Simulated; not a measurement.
`FC([SiH3])[SiH2][SiH3]` + `C[N]1[CH2][AlH]1` → `[SiH3][N]1[CH2][AlH]1` + `CC(F)[SiH2][SiH3]`  (redistribution)

Gas-phase electronic energies from the program, PBE0-D4/def2-TZVP geometries. CCSD(T)/CBS is the MP2 limit (def2-TZVPP, def2-QZVPP) plus CCSD(T) − MP2 in def2-TZVPP, frozen cores. Functionals use def2-TZVPP. Each species was taken in one conformer, which may not be the lowest.

`FC([SiH3])[SiH2][SiH3]`:

Cartesian coordinates in Å:
```
F -1.458 0.857 1.309
C -0.233 1.161 0.685
Si 1.173 0.388 1.693
Si -0.325 0.618 -1.136
Si -0.746 -1.676 -1.338
H -0.118 2.253 0.709
H 1.036 -1.090 1.694
H 1.134 0.892 3.089
H 2.461 0.768 1.055
H -1.396 1.394 -1.818
H 0.982 0.962 -1.764
H -0.925 -2.014 -2.776
H -1.980 -2.046 -0.599
H 0.395 -2.466 -0.803
```

`C[N]1[CH2][AlH]1`:

Cartesian coordinates in Å:
```
C 0.506 -0.271 1.291
N -0.240 0.146 0.154
C 0.243 -0.172 -1.232
Al -1.385 0.800 -0.955
H 0.007 0.044 2.211
H 0.618 -1.365 1.325
H 1.519 0.157 1.292
H 1.190 0.307 -1.505
H 0.273 -1.241 -1.470
H -2.732 1.595 -1.111
```

`[SiH3][N]1[CH2][AlH]1`:

Cartesian coordinates in Å:
```
Si 0.308 0.728 -1.351
N -0.323 0.070 0.092
C 0.476 -0.838 1.031
Al -1.323 -0.385 1.445
H 1.503 1.585 -1.089
H 0.743 -0.339 -2.300
H -0.742 1.555 -2.006
H 0.764 -1.794 0.589
H 1.336 -0.352 1.496
H -2.743 -0.230 2.094
```

`CC(F)[SiH2][SiH3]`:

```xyz
14

C     0.462    0.936   -2.061
C    -0.352    0.355   -0.931
F    -0.899   -0.868   -1.347
Si    0.632    0.040    0.674
Si   -0.670   -1.158    2.203
H     0.858    1.914   -1.775
H     1.304    0.287   -2.312
H    -0.156    1.065   -2.953
H    -1.201    1.013   -0.707
H     1.017    1.363    1.242
H     1.877   -0.705    0.338
H    -1.964   -0.454    2.420
H    -0.945   -2.529    1.700
H     0.037   -1.259    3.509
```

Is it downhill or uphill in electronic energy at CCSD(T)/CBS, and by how much? (Estimate.)

The program gave: Downhill: ΔE = -1.21 eV.

What do these levels give: PBE-D4, ωB97X-V, ωB97M-V, B2PLYP, MP2/def2-TZVPP, SCS-MP2/def2-QZVPP? (Best estimate.)

The calculation gave: PBE-D4 -1.02, ωB97X-V -1.17, ωB97M-V -1.18, B2PLYP -1.21, MP2/def2-TZVPP -1.25, SCS-MP2/def2-QZVPP -1.26 eV.

Largest T1 diagnostic among the species: 0.015.

In def2-TZVPP, CCSD(T) changes the Hartree–Fock value by +0.17 eV (the triples alone add +0.03 eV) and MP2 changes it by +0.12 eV. From PBE to PBE0 (25 % exact exchange), in def2-TZVPP and without D4, ΔE moves by −0.08 eV.

Wall-clock times of runs on species here (10 to 14 atoms): PBE0-D4/def2-TZVPP single point (4 runs), 2.1 to 4.8 s each on 2 to 4 threads, plus one NVIDIA H100 GPU for one of the runs; wB97M-V/def2-TZVPP single point (4 runs), 3.2 to 19 s each on 2 to 4 threads, plus one NVIDIA H100 GPU for one of the runs; MP2/def2-QZVPP single point (4 runs), 3.9 to 32 s each on 2 to 4 threads, plus one NVIDIA H100 GPU for one of the runs; PBE0-D4/def2-TZVP vibrational analysis (2 runs), 2.3 to 3.4 min each on 2 threads. They ran on various AMD EPYC and Arm Neoverse processors. The hosts and some GPUs were shared with other jobs. The program was a development build.
